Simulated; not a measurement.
I2+, configuration [Kr] 4d9 5s2 5p3 6p1 (not the ground configuration). Calculated with a radial shooting solver on a logarithmic mesh with Libxc functionals: Dirac Kohn-Sham, PBE, spin-unpolarised, spherical densities, finite nucleus; open shells are shared between the two j in proportion to 2j + 1; Fermi nuclear charge, rms radius 4.75 fm.

Unscreened Slater integrals over Kohn-Sham orbitals (cm^-1). Large and small components are both included. Empty in this configuration: 5d3/2.

integral,value
"F0(6p3/2,6p3/2)",40517
"F2(6p3/2,6p3/2)",22469
"F0(6p3/2,6p1/2)",40991
"G2(6p3/2,6p1/2)",22645
"F0(6p3/2,5p3/2)",50181
"F2(6p3/2,5p3/2)",14263
"G0(6p3/2,5p3/2)",2835.1
"G2(6p3/2,5p3/2)",3944.8
"F0(6p3/2,5p1/2)",50405
"G2(6p3/2,5p1/2)",3987.0
"F0(6p3/2,5d3/2)",47513
"F2(6p3/2,5d3/2)",18878
"G1(6p3/2,5d3/2)",9589.5
"G3(6p3/2,5d3/2)",7940.8
"F0(6p1/2,6p1/2)",41493
"F0(6p1/2,5p3/2)",51230
"G2(6p1/2,5p3/2)",3985.8
"F0(6p1/2,5p1/2)",51462
"G0(6p1/2,5p1/2)",2869.3
"F0(6p1/2,5d3/2)",48436
"G1(6p1/2,5d3/2)",10861
"F0(5p3/2,5p3/2)",94796
"F2(5p3/2,5p3/2)",51517
"F0(5p3/2,5p1/2)",96376
"G2(5p3/2,5p1/2)",52151
"F0(5p3/2,5d3/2)",77271
"F2(5p3/2,5d3/2)",37742
"G1(5p3/2,5d3/2)",43568
"G3(5p3/2,5d3/2)",27153
"F0(5p1/2,5p1/2)",98070
"F0(5p1/2,5d3/2)",78004
"G1(5p1/2,5d3/2)",41647
"F0(5d3/2,5d3/2)",67518
"F2(5d3/2,5d3/2)",35727

The run behind this needed 0.2 s (wall time) on one thread (processor not recorded).
